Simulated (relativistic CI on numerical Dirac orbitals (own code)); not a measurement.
# Energy levels of Lr XLIX

These numbers are calculated, not measured: Dirac-Coulomb-Breit CI, orbitals from a KLI potential per configuration, QED by a radiative potential, unscaled Slater integrals (own radial code, finite nucleus).

Configurations in the expansion (outside the closed core [Ar] 3d10): 4s2 4p6 4d10 4f9, 4s2 4p6 4d9 4f10, 4s2 4p5 4d10 4f10, 4s2 4p6 4d10 4f7 5s2, 4s 4p6 4d10 4f10, 4p6 4d10 4f11, 4p6 4d10 4f10 5s, 4p6 4d10 4f9 5s2. Levels of other configurations are missing.

The lowest level is 4s2 4p6 4d10 4f9 4I°_15/2, with 39 % of that term; Hund's rules for 4s2 4p6 4d10 4f9 give 6H° with J = 15/2, of which the calculation keeps J, while another term leads.

| No. | Configuration | Term | J | E (eV) | % | Landé g | Lifetime (s) | jj configuration (%) |
| --- | --- | --- | --- | --- | --- | --- | --- | --- |
| 1 | 4s2 4p6 4d10 4f9 | 4I° | 15/2 | 0.0000 | 39 | 1.186 |  | 4f7/2^3 (95) |
| 2 | 4s2 4p6 4d10 4f9 | 4F° | 9/2 | 4.6765 | 36 | 1.196 |  | 4f7/2^3 (95) |
| 3 | 4s2 4p6 4d10 4f9 | 4G° | 11/2 | 6.4634 | 40 | 1.201 | 5.64e+00 | 4f7/2^3 (92) |
| 4 | 4s2 4p6 4d10 4f9 | 2P° | 3/2 | 8.6663 | 27 | 1.170 |  | 4f7/2^3 (96) |
| 5 | 4s2 4p6 4d10 4f9 | 2D° | 5/2 | 14.5129 | 28 | 1.130 | 3.86e-02 | 4f7/2^3 (90) |
| 6 | 4s2 4p6 4d10 4f9 | 2F° | 7/2 | 16.9567 | 30 | 1.172 | 8.43e-02 | 4f7/2^3 (81) |
| 7 | 4s2 4p6 4d10 4f9 | 6H° | 13/2 | 21.7242 | 56 | 1.188 | 5.25e-06 | 4f5/2^5 4f7/2^4 (94) |
| 8 | 4s2 4p6 4d10 4f9 | 6H° | 15/2 | 23.1963 | 40 | 1.115 | 6.27e-06 | 4f5/2^5 4f7/2^4 (92) |
| 9 | 4s2 4p6 4d10 4f9 | 6F° | 11/2 | 25.0064 | 40 | 1.290 | 1.26e-05 | 4f5/2^5 4f7/2^4 (93) |
| 10 | 4s2 4p6 4d10 4f9 | 4F° | 7/2 | 25.8114 | 33 | 1.121 | 5.40e-06 | 4f5/2^5 4f7/2^4 (96) |
| 11 | 4s2 4p6 4d10 4f9 | 6F° | 9/2 | 26.2405 | 27 | 1.155 | 5.80e-06 | 4f5/2^5 4f7/2^4 (93) |
| 12 | 4s2 4p6 4d10 4f9 | 4K° | 17/2 | 27.2338 | 46 | 1.100 | 2.70e-05 | 4f5/2^5 4f7/2^4 (100) |
| 13 | 4s2 4p6 4d10 4f9 | 4M° | 21/2 | 27.8577 | 55 | 1.085 |  | 4f5/2^5 4f7/2^4 (98) |
| 14 | 4s2 4p6 4d10 4f9 | 4L° | 19/2 | 28.2517 | 49 | 1.092 | 1.72e-01 | 4f5/2^5 4f7/2^4 (99) |
| 15 | 4s2 4p6 4d10 4f9 | 4D° | 1/2 | 28.4265 | 53 | 0.238 | 6.34e-06 | 4f5/2^5 4f7/2^4 (97) |
| 16 | 4s2 4p6 4d10 4f9 | 4D° | 5/2 | 29.1344 | 42 | 1.295 | 9.65e-06 | 4f5/2^5 4f7/2^4 (94) |
| 17 | 4s2 4p6 4d10 4f9 | 4H° | 13/2 | 31.2737 | 33 | 1.083 | 1.78e-05 | 4f5/2^5 4f7/2^4 (96) |
| 18 | 4s2 4p6 4d10 4f9 | 2I° | 11/2 | 31.9114 | 25 | 1.071 | 8.29e-06 | 4f5/2^5 4f7/2^4 (91) |
| 19 | 4s2 4p6 4d10 4f9 | 2H° | 9/2 | 32.2537 | 26 | 1.057 | 7.48e-06 | 4f5/2^5 4f7/2^4 (92) |
| 20 | 4s2 4p6 4d10 4f9 | 4G° | 5/2 | 32.8612 | 26 | 1.059 | 7.58e-06 | 4f5/2^5 4f7/2^4 (90) |
| 21 | 4s2 4p6 4d10 4f9 | 4P° | 3/2 | 33.7243 | 32 | 1.357 | 7.27e-06 | 4f5/2^5 4f7/2^4 (97) |
| 22 | 4s2 4p6 4d10 4f9 | 2K° | 15/2 | 33.7438 | 41 | 1.055 | 3.72e-04 | 4f5/2^5 4f7/2^4 (97) |
| 23 | 4s2 4p6 4d10 4f9 | 2H° | 9/2 | 34.8338 | 37 | 0.985 | 8.35e-05 | 4f5/2^5 4f7/2^4 (97) |
| 24 | 4s2 4p6 4d10 4f9 | 2F° | 7/2 | 34.9317 | 26 | 1.252 | 2.83e-05 | 4f5/2^5 4f7/2^4 (86) |
| 25 | 4s2 4p6 4d10 4f9 | 2D° | 3/2 | 35.8893 | 37 | 0.861 | 5.41e-05 | 4f5/2^5 4f7/2^4 (94) |
| 26 | 4s2 4p6 4d10 4f9 | 2F° | 5/2 | 36.0308 | 33 | 0.952 | 5.56e-05 | 4f5/2^5 4f7/2^4 (96) |
| 27 | 4s2 4p6 4d10 4f9 | 4G° | 7/2 | 36.5904 | 29 | 1.097 | 1.24e-05 | 4f5/2^5 4f7/2^4 (91) |
| 28 | 4s2 4p6 4d10 4f9 | 2H° | 11/2 | 37.1135 | 32 | 1.080 | 3.53e-05 | 4f5/2^5 4f7/2^4 (89) |
| 29 | 4s2 4p6 4d10 4f9 | 2I° | 13/2 | 38.1190 | 42 | 1.049 | 1.99e-05 | 4f5/2^5 4f7/2^4 (96) |
| 30 | 4s2 4p6 4d10 4f9 | 2L° | 17/2 | 41.1978 | 43 | 1.058 | 2.65e-04 | 4f5/2^5 4f7/2^4 (87) |

Energies count from the lowest computed level; ° marks odd parity; lifetimes are radiative, by E1, M1, E2, M2 decay to levels of this space only; some are left blank where a channel outside the calculation adds to the decay or the decay crosses a small, uncertain gap. Filled j subshells are mostly left out of the jj labels.

The mean weight of the leading LS term, summed over parents, in these 30 levels is 37 %, and that of the leading jj configuration (from the same eigenvectors) 93 %, so jj coupling describes them better and the LS labels are nominal.

At this charge energies of transitions that change n are usually good to better than 1 %, and those within a shell (Δn = 0) to a few per cent.

LS names give the leading component of a level, which can be under half, so a name can repeat, a term be missing and a line seem to break the LS rules.

Run time: the run behind this took 1.7 s on one thread (processor not recorded).
